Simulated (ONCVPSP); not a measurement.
# Building the ONCV potential for selenium (Se) (PBE, scalar-relativistic).

Se (Z = 34), optimised norm-conserving Vanderbilt (ONCV), made with ONCVPSP 4.0.1 (PBE, scalar-relativistic). Core [Ar], reference 3d10 4s2 4p4. Waves: 4s: rc 1.20 bohr, ncon 4, nbas 9, qcut 6.4 1/bohr, 1 projector; 4p: rc 1.85 bohr, ncon 4, nbas 8, qcut 4.6 1/bohr, 2 projectors, debl 2.2 Ha; 3d: rc 0.80 bohr, ncon 5, nbas 10, qcut 16.7 1/bohr, 2 projectors, debl 3.7 Ha; f scattering state at 0.35 Ha: rc 2.00 bohr, ncon 4, nbas 7, qcut 5.1 1/bohr, 2 projectors, debl 3.3 Ha. Local part: polynomial inside 0.80 bohr (lpopt 2, dvloc0 0 Ha). Core correction: none.

(1) Does the generator finish with these settings?

## Answers

(1) No. ONCVPSP 4.0.1 stopped with "optimize: ERROR ps0norm > uunorm, code will stop": the continuity conditions at rc already need more norm inside rc than the all-electron wave has, so norm conservation cannot be met. It happened in the s channel.

Cost: the ONCVPSP run behind this lasted 0.39 s of wall time on one thread (processor not recorded).
